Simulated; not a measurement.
Numerical settings for neutral uranium, [Rn] 5f3 6d1 7s2. Calculated with a radial shooting solver on a logarithmic mesh with Libxc functionals: scalar-relativistic Kohn-Sham, PBE, spin-polarised, spherical densities, finite nucleus; open shells are filled with parallel spins first (spin-orbit coupling, left out, can overturn this in heavy ions); Fermi nuclear charge, rms radius 5.8571 fm. The defaults (mesh step 0.008 in ln r, mesh end at 40 bohr or more with all orbitals vanishing there, Anderson mixing 0.5 over 9 steps, residual threshold near 1e-9 with the energy settled to 1e-9 hartree or 1e-11 of itself, here a cap of 90 iterations) give E = -27961.451 hartree and 6d at -2.688 eV in 15 iterations. Run on one thread of a shared host, so times are rough (Arm Neoverse V1): 0.37 s of CPU time, 0.37 s wall, 15 iterations on 2440 mesh points. Changes against that run (0 stands for a change within the tolerance of the run):

setting                    iterations  converged  E (mhartree)  e(6d) (meV)  CPU (s)
mesh step in ln r 0.2               4         no      diverged            -     0.01
mesh step in ln r 0.08              2         no      diverged            -     0.03
mesh step in ln r 0.003            17        yes             0            0        1
residual threshold 0.001           10        yes             0      -0.0743     0.29
residual threshold 1e-05           10        yes             0      -0.0743     0.29
mixing 0.05                        22        yes             0            0     0.52
linear mixing, mixing 0.5          30        yes             0            0      0.6
linear mixing, mixing 0.2          89        yes             0            0      1.6
mixing history 2                   18        yes             0            0     0.42
iteration cap 2                     2         no          -754    -1.86e+03     0.08

No run marked as converged misses the energy by more than 1 mhartree. A mesh that ends early acts as a hard wall.
